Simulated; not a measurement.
Values are calculated unless marked as measured or tabulated.
Sg+, 105 electrons, occupied as [Hg] 5f14 6p5 6d3 7s2 6f1 (not the ground configuration). Level of theory: Dirac Kohn-Sham, RPBE, spin-unpolarised, spherical densities, point nucleus; open shells are shared between the two j in proportion to 2j + 1 (a radial shooting solver on a logarithmic mesh with Libxc functionals).

Radial electron density D(r) = 4 pi r^2 rho(r):

```
   r/bohr * D(r) (the largest magnitude, 212, reaches the edge; | marks zero)
 0.002251 |                             *
 0.002684 |                                 *
 0.003176 |                                     *
 0.003787 |                                         *
 0.004515 |                                            *
 0.005341 |                                              *
 0.006369 |                                              *
 0.007595 |                                              *
 0.008984 |                                            *
  0.01071 |                                          *
  0.01277 |                                        *
  0.01511 |                                       *
  0.01802 |                                         *
  0.02149 |                                             *
  0.02542 |                                                  *
  0.03031 |                                                     *
  0.03614 |                                                      *
  0.04275 |                                                   *
  0.05098 |                                              *
  0.06079 |                                            *
  0.07191 |                                               *
  0.08575 |                                                     *
   0.1023 |                                                      *
    0.121 |                                                *
   0.1442 |                                       *
    0.172 |                                    *
   0.2035 |                                        *
   0.2426 |                                         *
   0.2893 |                                  *
   0.3422 |                       *
   0.4081 |                *
   0.4866 |               *
   0.5756 |               *
   0.6864 |             *
   0.8185 |         *
   0.9682 |      *
    1.155 |    *
    1.377 |  *
    1.629 | *
    1.942 |*
    2.316 |*
    2.739 *
    3.267 *
    3.895 *
    4.608 *
    5.494 *
    6.552 *
     7.75 *
    9.242 *
    11.02 *
    13.04 *
    15.54 *
    18.54 *
    21.93 *
```

D(r) has 6 maxima, at r = 0.00642, 0.0336, 0.0967, 0.231, 0.531, 7.33 bohr, and minima at 0.0146, 0.0594, 0.168, 0.464, 5.72 bohr, inside which lie 2.18, 10.66, 30.37, 63.61, 104.23 electrons.

Cost: the calculation behind this took 0.24 s on one thread (processor not recorded).
